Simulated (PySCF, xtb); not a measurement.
Ga2(mu-AsH2)2(F)4 (As2F4Ga2H4), SMILES [F][Ga]([F])[AsH2].[F][Ga]([F])[AsH2] (of the two monomers; the molecule is their bridged dimer), neutral, multiplicity 1.

Harmonic wavenumbers (cm⁻¹) from GFN2-xTB (xtb) at its own minimum, in rising order: 11, 18, 22, 31, 44, 61, 73, 75, 79, 99, 125, 141, 150, 218, 229, 237, 278, 290, 427, 441, 621, 623, 630, 634, 982, 986, 1864, 1874, 1928, 1961.

### Question
What does PBE0-D3(BJ)/def2-SVP (PySCF 2.14.0) give at its own minimum? (The exact figures need the calculation; the answer reports its results.)

### Answer
14, 38, 58, 68, 68, 105, 110, 131, 138, 185, 193, 219, 292, 311, 376, 432, 467, 505, 577, 579, 623, 624, 709, 710, 993, 993, 2215, 2216, 2232, 2232. Paired by order, the mean absolute difference is 109 cm⁻¹ and the zero-point energies are 21.7 and 26.3 kcal/mol.
